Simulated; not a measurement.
Values are calculated unless marked as measured or tabulated.
All-electron atom: neutral titanium in [Ar] 3d2 4s2.

Code: a radial shooting solver on a logarithmic mesh with Libxc functionals. Model: scalar-relativistic Kohn-Sham, BLYP, spin-polarised, spherical densities, finite nucleus; open shells are filled with parallel spins first; Fermi nuclear charge, rms radius 3.5921 fm.

Energy parts (eV):
| part | energy |
|---|---|
| total | -23234.624 |
| kinetic | 23431.701 |
| electron-nucleus | -55235.316 |
| Hartree | 9718.105 |
| exchange-correlation | -1149.114 |

Orbitals (lengths in bohr, moments of r in powers of bohr; <r^-3> diverges for s and p1/2):
[
 {"orbital": "1s down", "occ.": "1", "eigenvalue (eV)": "-4870.503", "<1/r>": "21.80", "<r^-3>": "-"},
 {"orbital": "1s up", "occ.": "1", "eigenvalue (eV)": "-4870.497", "<1/r>": "21.80", "<r^-3>": "-"},
 {"orbital": "2s up", "occ.": "1", "eigenvalue (eV)": "-536.8088", "<1/r>": "4.544", "<r^-3>": "-"},
 {"orbital": "2s down", "occ.": "1", "eigenvalue (eV)": "-536.2908", "<1/r>": "4.547", "<r^-3>": "-"},
 {"orbital": "2p up", "occ.": "3", "eigenvalue (eV)": "-444.2867", "<1/r>": "4.449", "<r^-3>": "264.7"},
 {"orbital": "2p down", "occ.": "3", "eigenvalue (eV)": "-443.8835", "<1/r>": "4.452", "<r^-3>": "265.1"},
 {"orbital": "3s up", "occ.": "1", "eigenvalue (eV)": "-62.9239", "<1/r>": "1.398", "<r^-3>": "-"},
 {"orbital": "3s down", "occ.": "1", "eigenvalue (eV)": "-61.2108", "<1/r>": "1.396", "<r^-3>": "-"},
 {"orbital": "3p up", "occ.": "3", "eigenvalue (eV)": "-39.2164", "<1/r>": "1.265", "<r^-3>": "30.55"},
 {"orbital": "3p down", "occ.": "3", "eigenvalue (eV)": "-37.5429", "<1/r>": "1.262", "<r^-3>": "30.41"},
 {"orbital": "3d up", "occ.": "2", "eigenvalue (eV)": "-4.6379", "<1/r>": "0.8748", "<r^-3>": "1.961"},
 {"orbital": "4s up", "occ.": "1", "eigenvalue (eV)": "-4.4894", "<1/r>": "0.3778", "<r^-3>": "-"},
 {"orbital": "4s down", "occ.": "1", "eigenvalue (eV)": "-4.0946", "<1/r>": "0.3625", "<r^-3>": "-"},
 {"orbital": "3d down", "occ.": "0", "eigenvalue (eV)": "-3.2686", "<1/r>": "0.8391", "<r^-3>": "1.832"}
]

The highest occupied level is 4s down at -4.095 eV. The electron density at the nucleus is 8549 e/bohr^3 (large components only). Summed over all electrons, <r^2> = 47.17 bohr^2, which gives a Langevin (diamagnetic) susceptibility term of -37.4 x 10^-6 cm^3/mol. Spin moment in Bohr magnetons: 2. For comparison, the ionisation energy in NIST's Atomic Spectra Database is 6.828 eV (measured). In exact Kohn-Sham theory the highest level is minus the ionisation energy, but local and semilocal functionals leave it too shallow, through self-interaction and a potential that decays too fast; potentials with the right tail come closer. The spin density at the nucleus is 0.0289 e/bohr^3 (1s 0.0014, 2s -0.4780, 3s 0.1138, 4s 0.3916). The density falls to 0.001 e/bohr^3 at r = 4.84 bohr.

Time and hardware: the calculation behind this took 0.19 s of wall time on one thread (processor not recorded).
